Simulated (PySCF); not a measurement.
**Working out the excitation energy of At**

At [Xe] 4f14 5d10 6s2 6p5 (2P) → At [Xe] 4f14 5d10 6s2 6p4 7s1 (4P). All numbers are calculated (PySCF 2.14, scalar relativity through the core potential, in aug-cc-pwCVDZ-PP with ECP60MDF). Frozen: nothing. Energies in hartree (1 hartree = 27.21139 eV):

```csv
part,At (lower),At (upper)
UHF,-261.354791,-261.140185
MP2 opposite-spin,-0.331249,-0.323493
MP2 same-spin,-0.196050,-0.197359
```

**Question.** What does Hartree-Fock give?

**Answer.** (-261.140185) − (-261.354791) = 0.214606 hartree = 5.840 eV.

**Question.** What do MP2 and SCS-MP2 (6/5 opposite-spin, 1/3 same-spin) give?

**Answer.** The opposite-spin parts differ by 0.211 eV and the same-spin parts by -0.036 eV. MP2: 5.840 + (0.211) + (-0.036) = 6.015 eV. SCS-MP2: 5.840 + 1.2 × (0.211) + (-0.036)/3 = 6.081 eV.

A double-zeta basis recovers only part of the correlation energy.
